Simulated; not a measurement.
`CB(C)[SiH2]Cl` + `[SH][GeH3]` → `Cl[SiH2][S][GeH3]` + `CBC`  (cleavage of the Si–B bond)

Program: an electronic-structure code. Geometries: PBE0-D4/def2-TZVP. ΔE: electronic, gas phase. CBS: MP2 limit from def2 TZ/QZ plus the TZ coupled-cluster correction, frozen cores. DFT in def2-TZVPP. B3LYP here is the variant with VWN-RPA as its local correlation; programs differ in this. For Ge outer-core shells are correlated without core-valence functions, which leaves a few kJ/mol of doubt a bond. Scalar relativity is left out up to krypton. One conformer a species, not always the lowest.

Question: Is it downhill or uphill in electronic energy at CCSD(T)/CBS, and by how much? (Best estimate.)

Answer: Computed: Downhill: ΔE = -80.7 kJ/mol.

Question: What do these levels give: PBE0-D4, ωB97M-V, PBE, B3LYP, SCS-MP2/def2-TZVPP, CCSD/def2-TZVPP, HF/def2-QZVPP, MP2/def2-QZVPP, SCS-MP2/def2-QZVPP, HF/CBS(def2), MP2/CBS(def2), CCSD/CBS(def2)? (Estimate.)

Answer: The calculation gave: PBE0-D4 -73.8, ωB97M-V -80.0, PBE -68.9, B3LYP -73.4, SCS-MP2/def2-TZVPP -84.4, CCSD/def2-TZVPP -75.7, HF/def2-QZVPP -82.6, MP2/def2-QZVPP -90.1, SCS-MP2/def2-QZVPP -86.8, HF/CBS(def2) -82.7, MP2/CBS(def2) -91.9, CCSD/CBS(def2) -80.1 kJ/mol.

Largest T1 diagnostic among the species: 0.011.

From PBE to PBE0 (25 % exact exchange), in def2-TZVPP and without D4, ΔE moves by −4.5 kJ/mol.

Wall-clock times of runs on species here (6 to 13 atoms): PBE0-D4/def2-TZVPP single point (4 runs), 1.6 to 4.3 s each; wB97M-V/def2-TZVPP single point (4 runs), 6.5 to 15 s each; PBE0-D4/def2-TZVP relaxation (4 runs), 8.5 to 62 s each; PBE0-D4/def2-TZVP vibrational analysis (3 runs), 33 s to 1.9 min each. They ran on 2 to 4 threads of Arm Neoverse V1 (where recorded). Some hosts were shared, and the program was a development build.
